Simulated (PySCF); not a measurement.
## Finite-field polarisability of S⁺ (sulfur, charge +1)

[Ne] 3s2 3p3, high-spin 4S determinant. Calculation: PySCF 2.14, in x2c-QZVPPall with one added diffuse shell each of s, p, d, f type (10s7p5d3f1g, 86 functions); the spin-free X2C one-electron Hamiltonian (Gaussian nucleus). Frozen: [Ne]. Energy changes in a uniform field (μhartree):

```tsv
axis	F (au)	HF	MP2	CCSD	CCSD(T)
x	0.0043	-100.535	-97.733	-97.612	-97.564
x	0.0086	-402.230	-391.031	-390.542	-390.350
```

(1) Derive α along x at CCSD(T) from the two fields.

(2) And the mean polarisability at each level?

## Answers

(1) With ΔE = −αF²/2 − γF⁴/24, α = −(16 ΔE(F) − ΔE(2F))/(6F²) = 10.55 bohr³.

(2) HF 10.87, MP2 10.57, CCSD 10.56, CCSD(T) 10.55 bohr³.
